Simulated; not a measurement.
RhCl diphenylporphyrin (C32H20ClN4Rh). Charge 0, multiplicity 1. Geometry PBE-D4/def2-SVP.

Cartesian coordinates in Å:
```
C 2.211 7.314 -1.532
C 0.855 6.966 -1.636
C 0.442 5.654 -1.363
C 1.381 4.674 -0.984
C 2.741 5.030 -0.882
C 3.152 6.344 -1.154
C 0.941 3.274 -0.693
C 0.581 2.959 0.627
C 0.613 3.897 1.731
C 0.216 3.210 2.849
C -0.060 1.854 2.433
N 0.149 1.724 1.074
C -0.482 0.834 3.286
C -0.773 -0.480 2.920
C -1.223 -1.504 3.834
C -1.388 -2.650 3.100
C -1.034 -2.327 1.732
N -0.682 -0.994 1.642
C -1.053 -3.245 0.670
C -1.470 -4.651 0.965
C -0.514 -5.616 1.339
C -0.908 -6.934 1.616
C -2.260 -7.301 1.522
C -3.218 -6.345 1.150
C -2.826 -5.027 0.873
C -0.702 -2.927 -0.652
C -0.711 -3.871 -1.751
C -0.288 -3.191 -2.864
C -0.022 -1.832 -2.450
N -0.298 -1.685 -1.105
C 0.439 -0.823 -3.295
C 0.692 0.501 -2.937
C 1.155 1.522 -3.848
C 1.293 2.675 -3.119
C 0.915 2.358 -1.757
N 0.533 1.033 -1.672
H 2.534 8.344 -1.746
H 0.112 7.723 -1.931
H -0.620 5.376 -1.444
H 3.475 4.265 -0.585
H 4.217 6.610 -1.071
H 0.904 4.949 1.643
H 0.112 3.579 3.876
H -0.601 1.092 4.348
H -1.393 -1.351 4.907
H -1.719 -3.637 3.439
H 0.544 -5.323 1.411
H -0.152 -7.680 1.907
H -2.568 -8.336 1.739
H -4.279 -6.627 1.075
H -3.573 -4.273 0.581
H -1.008 -4.921 -1.665
H -0.165 -3.565 -3.887
H 0.617 -1.097 -4.344
H 1.346 1.364 -4.916
H 1.620 3.663 -3.459
Rh 0.018 -0.005 0.004
Cl 2.182 -0.573 0.449
```

In the def2 sets Rh takes a core potential; there is no spin–orbit coupling. Single mean-field runs in def2-SVP, def2-TZVP are fitted with def2-universal-jkfit. The restricted singlet is unstable towards broken spin symmetry in Hartree–Fock (as tested in another run); at HF/def2-TZVP, PBE-D4/def2-SVP, PBE-D4/def2-TZVP, revPBE-D4/def2-TZVP and others this wasn't settled.

Estimate the orbital energies around the gap (eV) with HF/def2-TZVP, PBE-D4/def2-SVP, PBE-D4/def2-TZVP, revPBE-D4/def2-TZVP, r2SCAN-D4/def2-TZVP.


```tsv
orbital	HF/def2-TZVP	PBE-D4/def2-SVP	PBE-D4/def2-TZVP	revPBE-D4/def2-TZVP	r2SCAN-D4/def2-TZVP
HOMO−9	-10.11	-6.32	-6.38	-6.29	-6.55
HOMO−8	-9.75	-6.32	-6.37	-6.29	-6.54
HOMO−7	-9.40	-6.17	-6.23	-6.14	-6.43
HOMO−6	-9.34	-5.99	-6.06	-5.99	-6.32
HOMO−5	-9.30	-5.95	-6.06	-5.98	-6.30
HOMO−4	-9.26	-5.95	-6.01	-5.93	-6.30
HOMO−3	-9.24	-5.18	-5.25	-5.16	-5.36
HOMO−2	-9.23	-5.18	-5.23	-5.14	-5.33
HOMO−1	-6.95	-4.99	-5.07	-5.00	-5.31
HOMO	-6.28	-4.99	-5.07	-5.00	-5.31
LUMO	0.03	-3.63	-3.73	-3.63	-3.67
LUMO+1	0.07	-2.94	-3.02	-2.93	-3.00
LUMO+2	1.13	-2.93	-3.01	-2.92	-2.98
LUMO+3	2.77	-1.70	-1.77	-1.67	-1.65
LUMO+4	3.05	-1.31	-1.45	-1.36	-1.31
LUMO+5	3.07	-1.31	-1.44	-1.34	-1.27
```

Timing: 5 timed runs behind this (inputs of 58 atoms) took 4.4 to 10 s of wall time each (median 8.5 s), on one NVIDIA H100 GPU, with 4 threads of AMD EPYC 7R13. For example: PBE-D4/def2-SVP single point, 4.4 s; r2SCAN-D4/def2-TZVP single point, 8.5 s; PBE-D4/def2-TZVP single point, 9 s; revPBE-D4/def2-TZVP single point, 10 s. Launch command: `dft run in.yaml --threads 4 --pin off --events-out ev --progress --plain --max-ram 46080MiB --backend cuda --devices 0, --max-vram 37GiB`. The times give a sense of scale, and aren't a controlled comparison. The hosts and some GPUs were shared with other jobs. The program was a development build.
